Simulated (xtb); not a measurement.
C3H9O2, charge +1, singlet, geometry from GFN2-xTB; GFN2-xTB with ALPB(water) (xtb).

This input is right and runs as meant.

Here is a job for xtb.
```
$ xtb mol.xyz --gfn 2 --chrg 1 --uhf 0 --alpb water --json

# file mol.xyz
14

C      1.90256653     0.13273951     0.22931323
C      0.49582885     0.33006446    -0.30342228
O     -0.31372959     1.12733899     0.57664253
C     -0.28997026    -0.99773531    -0.37170092
O     -1.68739764    -0.60981735    -0.24032343
H      2.44780409     1.07243547     0.22405553
H      1.87290621    -0.24272709     1.24880984
H      2.43889837    -0.57506465    -0.39490858
H      0.52050449     0.79741032    -1.29492390
H     -0.08468147     2.06137258     0.51216333
H     -0.15407281    -1.50754515    -1.32500202
H      0.00636017    -1.65370747     0.44833871
H     -1.50165895     0.33613819     0.23410841
H     -2.18759284    -1.21889740     0.33166565
```

It converges to -18.78604 Eh.

Edit:
```diff
-C     -0.28997026    -0.99773531    -0.37170092
+Cc    -0.28997026   -0.99773531   -0.37170092
```

Question: What does the program do after this edit?

Answer: The element symbol of atom 4 was typed as Cc. The program stops before any SCF cycle: `-1- Error: Cannot map symbol to atomic number`.

Edit:
```diff
 # file mol.xyz
-14
+15
+C    -0.28997026   -0.99773531   -0.37170092
```

Question: What happens when this is run?

Answer: The line of atom 4 was pasted twice. The program stops before any SCF cycle: `-1- Found *very* short distance of  0.000E+00 for C4-C5`.

Edit:
```diff
-$ xtb mol.xyz --gfn 2 --chrg 1 --uhf 0 --alpb water --json
+$ xtb mol.xyz --gfn 2 --alpb water --json
+# file .CHRG
+2
+
```

Question: What does the program do after this edit?

Answer: A .CHRG file left from another job sets the charge, as no --chrg was typed. The run ends without an error, but with the wrong result: -18.32435 Eh against -18.78604 Eh for the correct input (289.7 kcal/mol). Signs: gap 10.17 eV in place of 9.92 eV; gradient norm 0.094 Eh/bohr in place of 0.018 Eh/bohr.

Edit:
```diff
-C     -0.28997026    -0.99773531    -0.37170092
+C    -0,28997026   -0.99773531   -0.37170092
```

Question: Predict the outcome of the edited job.

Answer: A coordinate of atom 4 has a decimal comma. The run ends without an error, but with the wrong result: -18.74501 Eh against -18.78604 Eh for the correct input (25.74 kcal/mol). Signs: gap 4.96 eV in place of 9.92 eV; gradient norm 0.144 Eh/bohr in place of 0.018 Eh/bohr.
